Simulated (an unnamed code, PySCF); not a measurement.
System: sum formula Ga$_{2}$H$_{4}$Cl$_{2}$ (charge 0, singlet). 
Geometry from a B3LYP-D3(BJ)/def2-TZVP (unnamed code) optimisation:
```xyz
8

Ga     1.6909    -0.0060     0.0038
Ga    -1.6909     0.0060    -0.0038
Cl     0.0060     1.6875     0.0019
H      2.2956    -0.0098     1.4327
H      2.3020    -0.0066    -1.4224
Cl    -0.0060    -1.6875    -0.0019
H     -2.3020     0.0066     1.4224
H     -2.2956     0.0098    -1.4327
```

Quantity: atomisation energy (electronic, to ground-state atoms), in kcal/mol. Correlated levels leave the core frozen unless marked. Open shells are spin-unrestricted. Spin-orbit coupling is left out. The frozen core is the preceding noble-gas configuration, with the filled d and f shells of earlier blocks. Non-relativistic. The coupled-cluster limit lacks core correlation, which all-electron functionals hold. Basis-set limits of correlation are two-point, X^-3; Hartree-Fock from the larger set. The bracket is a focal-point correction in the basis named.

| level | program | atomisation energy (kcal/mol) | minus last row |
|---|---|---|---|
| HF/6-31G | unnamed code | 333.5 | -142.8 |
| HF/def2-TZVPD | PySCF | 359.5 | -116.8 |
| PBE-D3(BJ)/def2-TZVPD | unnamed code + dftd3 | 465.8 | -10.5 |
| B97M-V/def2-TZVPD | unnamed code | 484.0 | 7.7 |
| r2SCANh-D4/def2-TZVPD | unnamed code + dftd4 | 478.3 | 2.0 |
| r2SCAN0-D4/def2-TZVPD | unnamed code + dftd4 | 475.9 | -0.4 |
| B2GP-PLYP-D4/def2-TZVPD | unnamed code + dftd4 | 463.5 | -12.8 |
| MP2/def2-SVP | unnamed code | 449.9 | -26.4 |
| SCS-MP2/STO-3G | unnamed code | 381.2 | -95.1 |
| RI-MP2/CBS(def2-TZVPPD,def2-QZVPPD)+[CCSD(T)-MP2]/def2-TZVPPD | unnamed code | 476.3 | 0.0 |
